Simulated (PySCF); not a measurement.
Isomers of C5H12FNSi2, mass 161.049 u with the commonest isotopes. Level of theory: PBE0/pcSseg-1 in PySCF (dipole) on a GFN2-xTB geometry, gas phase. One conformer each, none proved a minimum here; rigid rotors.

Task: Order these by dipole moment, smallest first.
A. `[CH2:1]=[CH:2][Si@@H:3]([NH:4][SiH3:5])[C:6]1([F:7])[CH2:8][CH2:9]1` with C1–C2–Si3–N4 -11°, C2–Si3–N4–Si5 151°, C2–Si3–C6–F7 168°
B. `[CH2:1]=[C:2]([F:3])[Si@@H:4]1[CH2:5][C@@H:6]1[N:7]([CH3:8])[SiH3:9]` with C1–C2–Si4–C5 26°, C5–C6–N7–C8 -152°
C. `[CH3:1][C@H:2]([C:3]#[N:4])[CH2:5][SiH2:6][SiH2:7][CH2:8][F:9]` with C1–C2–C5–Si6 -64°, C2–C5–Si6–Si7 -166°, C5–Si6–Si7–C8 -162°, Si6–Si7–C8–F9 -48°
D. `[F:1][SiH2:2][N:3]([SiH3:4])/[CH:5]=[CH:6]\[CH:7]1[CH2:8][CH2:9]1` with F1–Si2–N3–Si4 -8°, Si2–N3–C5–C6 -138°, C5–C6–C7–C8 157°

Result: B (1.34 D), D (1.75 D), A (2.35 D), C (3.23 D).

Task: Order these by radius of gyration √(Σ m r²/M), largest first.
A. `[F:1][SiH2:2][N:3]([SiH3:4])/[CH:5]=[CH:6]\[CH:7]1[CH2:8][CH2:9]1` with F1–Si2–N3–Si4 -8°, Si2–N3–C5–C6 -138°, C5–C6–C7–C8 157°
B. `[CH3:1][C@H:2]([C:3]#[N:4])[CH2:5][SiH2:6][SiH2:7][CH2:8][F:9]` with C1–C2–C5–Si6 -64°, C2–C5–Si6–Si7 -166°, C5–Si6–Si7–C8 -162°, Si6–Si7–C8–F9 -48°
C. `[CH2:1]=[C:2]([CH3:3])/[CH:4]=[CH:5]\[N:6]([SiH3:7])[SiH2:8][F:9]` with C1–C2–C4–C5 120°, C4–C5–N6–Si7 141°, C5–N6–Si8–F9 -152°
D. `[CH2:1]=[CH:2][Si@@H:3]([NH:4][SiH3:5])[C:6]1([F:7])[CH2:8][CH2:9]1` with C1–C2–Si3–N4 -11°, C2–Si3–N4–Si5 151°, C2–Si3–C6–F7 168°
E. `[CH2:1]=[C:2]([F:3])[Si@@H:4]1[CH2:5][C@@H:6]1[N:7]([CH3:8])[SiH3:9]` with C1–C2–Si4–C5 26°, C5–C6–N7–C8 -152°

Result: B (3.008 Å), A (2.532 Å), E (2.349 Å), C (2.292 Å), D (2.262 Å).

Task: Order these by rotational constant C, largest first.
A. `[F:1][SiH2:2][N:3]([SiH3:4])/[CH:5]=[CH:6]\[CH:7]1[CH2:8][CH2:9]1` with F1–Si2–N3–Si4 -8°, Si2–N3–C5–C6 -138°, C5–C6–C7–C8 157°
B. `[CH3:1][C@H:2]([C:3]#[N:4])[CH2:5][SiH2:6][SiH2:7][CH2:8][F:9]` with C1–C2–C5–Si6 -64°, C2–C5–Si6–Si7 -166°, C5–Si6–Si7–C8 -162°, Si6–Si7–C8–F9 -48°
C. `[CH2:1]=[C:2]([CH3:3])/[CH:4]=[CH:5]\[N:6]([SiH3:7])[SiH2:8][F:9]` with C1–C2–C4–C5 120°, C4–C5–N6–Si7 141°, C5–N6–Si8–F9 -152°
D. `[CH2:1]=[CH:2][Si@@H:3]([NH:4][SiH3:5])[C:6]1([F:7])[CH2:8][CH2:9]1` with C1–C2–Si3–N4 -11°, C2–Si3–N4–Si5 151°, C2–Si3–C6–F7 168°

Result: D (676.6 MHz), C (657.4 MHz), A (516.8 MHz), B (353.3 MHz).

```csv
SMILES,point group,Ia (u·Å²),Ib (u·Å²),Ic (u·Å²),κ,μa (D),μb (D),μc (D)
C[C@H](C#N)C[SiH2][SiH2]CF,C1,165.99,1317.34,1430.43,-0.98,2.91,0.97,1.01
F[SiH2]N([SiH3])/C=C\C1CC1,C1,211.00,875.45,977.90,-0.94,1.49,0.75,0.52
C=C(C)/C=C\N([SiH3])[SiH2]F,C1,313.12,609.85,768.81,-0.64,1.15,1.24,0.19
C=C[Si@@H](N[SiH3])C1(F)CC1,C1,424.79,475.78,746.94,0.50,1.13,1.83,0.94
C=C(F)[Si@@H]1C[C@@H]1N(C)[SiH3],C1,278.18,717.32,781.30,-0.90,1.28,0.31,0.24
```

Timing: 5 timed runs behind this (PBE0/pcSseg-1 NMR shielding; inputs of 21 atoms) needed 47 s to 2.5 min of wall time each (median 1.8 min), on one thread of various AMD EPYC and Arm Neoverse processors. The hosts were shared with other jobs.
